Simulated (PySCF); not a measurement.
## Stretching PAt

Set-up: P def2-SVP, At def2-SVP with ECP60; scalar-relativistic core potentials (PySCF 2.14). Energies in eV from P + At in their ground configurations at the same level. State: ³Σ⁻ (triplet), unpaired electrons π ↑↑.

All columns are B2PLYP. A positive dipole means P(−)At(+).

| R (Å) | E (eV) | μ (D) | Mulliken charge on P (basis-dependent) | HOMO (eV) | LUMO (eV) | Mayer bond order | ⟨S²⟩ |
| --- | --- | --- | --- | --- | --- | --- | --- |
| 2.157 | -0.736 | 1.28 | -0.04 | -6.79 | -1.02 | 1.42 | 2.01 |
| 2.257 | -1.400 | 0.93 | 0.01 | -7.02 | -1.17 | 1.36 | 2.01 |
| 2.357 | -1.766 | 0.56 | 0.05 | -7.22 | -1.31 | 1.30 | 2.01 |
| 2.433 | -1.902 | 0.27 | 0.07 | -7.36 | -1.41 | 1.25 | 2.01 |
| 2.508 | -1.952 | -0.02 | 0.09 | -7.47 | -1.50 | 1.21 | 2.01 |
| 2.583 | -1.937 | -0.30 | 0.11 | -7.57 | -1.58 | 1.18 | 2.01 |
| 2.684 | -1.846 | -0.66 | 0.13 | -7.66 | -1.68 | 1.13 | 2.02 |
| 2.809 | -1.657 | -1.07 | 0.15 | -7.73 | -2.01 | 1.07 | 2.03 |
| 2.959 | -1.362 | -1.46 | 0.16 | -7.74 | -2.54 | 0.95 | 2.11 |
| 3.160 | -0.935 | -1.62 | 0.14 | -7.75 | -2.99 | 0.68 | 2.35 |

A fit through these points gives, at Re = 2.525 Å, μ = -0.08 D and dμ/dR = -3.77 D/Å; the reduced mass is 26.99 u.

Q: How strong is the fundamental in the double-harmonic approximation, I = 42.26·(dμ/dR)²/μred km/mol?

A: I = 42.26·(-3.77)²/26.99 = 22.3 km/mol at B2PLYP.

Correlated steps freeze 9 core orbitals. ⟨S²⟩ of the unrestricted solution departs from its pure value on part of the curve, where spin states mix. These are scalar-relativistic numbers at best; spin–orbit coupling would shift them, the dissociation energy most. B2PLYP dipoles, levels and charges come from its SCF part alone. The state was picked by a PBE0 search and need not be the measured ground state.
